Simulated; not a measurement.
Mulliken charges of CH₅GeInS, SMILES `[CH3][In]1[S][GeH2]1` from ωB97M-V/def2-TZVPP (PBE0-D4/def2-TZVP geometry).

```csv
atom,x (Å),y (Å),z (Å),charge (e)
C1,-0.057,1.756,-1.400,-0.530
In2,-0.178,0.098,-0.074,0.376
S3,1.770,-1.114,0.868,-0.447
Ge4,-0.255,-1.859,1.488,0.144
H5,-0.521,1.491,-2.350,0.133
H6,-0.588,2.605,-0.970,0.134
H7,0.991,2.010,-1.556,0.153
H8,-0.593,-3.282,1.009,0.018
H9,-0.569,-1.706,2.986,0.018
```

**Question.** By hand: the dipole of these point charges (1 e Å = 4.8032 D).

**Answer.** Σ q r = (-0.882, 0.102, -0.068) e Å, of length 0.890 e Å = 4.27 D.

**Question.** How does the dipole of the full density compare? (Estimate.)

**Answer.** Computed: (-0.579, 0.395, -0.308) e Å, 3.68 D; the point charges give 1.16 times that, at 33° from its direction.

Point charges leave out the atoms' own dipoles, such as those of lone pairs, and Mulliken's split depends on the basis, so the two needn't agree.

Wall-clock times of runs on this molecule (9 atoms): PBE0-D4/def2-TZVPP single point, 2.7 s; PBE0-D4/def2-TZVP vibrational analysis, 2 min. They ran on 4 threads of Intel Xeon Platinum 8488C. The hosts were shared with other jobs. The program was a development build.
